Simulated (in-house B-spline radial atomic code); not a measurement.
# The astatine ion At⁴⁺: [Xe] 4f14 5d10 6s2 (7f7/2)1 (an excited or competing configuration)

Method: Dirac-Hartree-Fock, average of the jj configuration, Fermi nucleus of rms radius 5.53912 fm. Calculated with a radial B-spline atomic code at the basis-set limit.

Effective charges: Z_r = [3n² - l(l+1)]/(2<r>) from the radius, Z_e = n√(-2ε) from the energy, and Slater's rules. Values are occupation-weighted means over j. An effective charge above Z reflects the relativistic contraction of the inner shells.

```json
{"shell": "1s", "electrons": "2", "ε (eV)": "-96436", "<r> (bohr)": "0.01529", "Z_r": "98.11", "Z_e": "84.19", "Slater": "84.70"}
{"shell": "2s", "electrons": "2", "ε (eV)": "-17680", "<r> (bohr)": "0.06356", "Z_r": "94.40", "Z_e": "72.10", "Slater": "80.85"}
{"shell": "2p", "electrons": "6", "ε (eV)": "-15238", "<r> (bohr)": "0.0582", "Z_r": "85.91", "Z_e": "66.93", "Slater": "80.85"}
{"shell": "3s", "electrons": "2", "ε (eV)": "-4427.4", "<r> (bohr)": "0.1651", "Z_r": "81.79", "Z_e": "54.12", "Slater": "73.75"}
{"shell": "3p", "electrons": "6", "ε (eV)": "-3713.3", "<r> (bohr)": "0.1671", "Z_r": "74.81", "Z_e": "49.56", "Slater": "73.75"}
{"shell": "3d", "electrons": "10", "ε (eV)": "-2929.1", "<r> (bohr)": "0.1529", "Z_r": "68.66", "Z_e": "44.02", "Slater": "63.85"}
{"shell": "4s", "electrons": "2", "ε (eV)": "-1122.8", "<r> (bohr)": "0.3629", "Z_r": "66.14", "Z_e": "36.34", "Slater": "57.25"}
{"shell": "4p", "electrons": "6", "ε (eV)": "-882.1", "<r> (bohr)": "0.3857", "Z_r": "59.63", "Z_e": "32.21", "Slater": "57.25"}
{"shell": "4d", "electrons": "10", "ε (eV)": "-587.31", "<r> (bohr)": "0.4053", "Z_r": "51.82", "Z_e": "26.28", "Slater": "45.85"}
{"shell": "4f", "electrons": "14", "ε (eV)": "-273.75", "<r> (bohr)": "0.4168", "Z_r": "43.19", "Z_e": "17.94", "Slater": "34.45"}
{"shell": "5s", "electrons": "2", "ε (eV)": "-262.95", "<r> (bohr)": "0.796", "Z_r": "47.11", "Z_e": "21.98", "Slater": "27.35"}
{"shell": "5p", "electrons": "6", "ε (eV)": "-189.98", "<r> (bohr)": "0.8955", "Z_r": "40.76", "Z_e": "18.68", "Slater": "27.35"}
{"shell": "5d", "electrons": "10", "ε (eV)": "-99.291", "<r> (bohr)": "1.099", "Z_r": "31.38", "Z_e": "13.51", "Slater": "13.85"}
{"shell": "6s", "electrons": "2", "ε (eV)": "-68.015", "<r> (bohr)": "1.808", "Z_r": "29.87", "Z_e": "13.42", "Slater": "9.35"}
{"shell": "7f", "electrons": "1", "ε (eV)": "-10.858", "<r> (bohr)": "8.151", "Z_r": "8.28", "Z_e": "6.25", "Slater": "5.00"}
```

The least bound orbital is 7f7/2 at -10.86 eV, and it is also the most diffuse (<r> = 8.151 bohr).

For the 1s electron the small component carries 10.6 % of the norm, the zero-frequency Breit interaction raises the level by 388.2 eV, self-energy by 255.9 eV, and vacuum polarisation lowers it by 57.18 eV.

Cost: the run behind this took 1.6 s of wall time on one thread (processor not recorded).
